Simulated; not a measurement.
`COB(C)N` + `CS[SiH2][SiH2]N` → `CSB(C)N` + `CO[SiH2][SiH2]N`  (redistribution)

Program: an electronic-structure code. Geometries: PBE0-D4/def2-TZVP. ΔE: electronic, gas phase. CCSD(T)/CBS is the MP2 limit (def2-TZVPP, def2-QZVPP) plus CCSD(T) − MP2 in def2-TZVPP, frozen cores. DFT in def2-TZVPP. B3LYP here is the variant with VWN-RPA as its local correlation; programs differ in this. Each species was taken in one conformer, which may not be the lowest.

```csv
level,ΔE (kJ/mol),difference from CCSD(T)/CBS
PBE-D4,34.4,3.1
r2SCAN-D4,32.2,0.9
PBE0-D4,35.3,4.0
B3LYP-D4,31.3,0.0
ωB97X-V,30.3,-1.0
ωB97M-V,33.1,1.8
B2PLYP,28.1,-3.2
PBE,32.7,1.4
r2SCAN,31.8,0.5
PBE0,33.7,2.4
B3LYP,28.5,-2.8
HF/def2-TZVPP,27.4,-3.9
MP2/def2-TZVPP,28.0,-3.3
SCS-MP2/def2-TZVPP,25.9,-5.4
CCSD/def2-TZVPP,28.9,-2.4
CCSD(T)/def2-TZVPP,29.1,-2.2
HF/def2-QZVPP,26.8,-4.5
MP2/def2-QZVPP,29.1,-2.2
SCS-MP2/def2-QZVPP,27.0,-4.3
HF/CBS(def2),26.8,-4.5
MP2/CBS(def2),30.2,-1.1
CCSD/CBS(def2),31.1,-0.2
CCSD(T)/CBS,31.3,0
```

Largest T1 diagnostic among the species: 0.011.

CCSD(T)/CBS has its own doubt, a few kJ/mol and more with outer-core shells, so smaller differences from it don't rank the levels.

Wall-clock times of runs on species here: CCSD(T)/def2-TZVPP single point (4 runs), 9 s to 6.6 min each. They ran on 2 to 4 threads of various AMD EPYC, Arm Neoverse and Intel Xeon processors, plus one NVIDIA H100 GPU for 2 of the runs. Shared hosts and GPUs; development build.
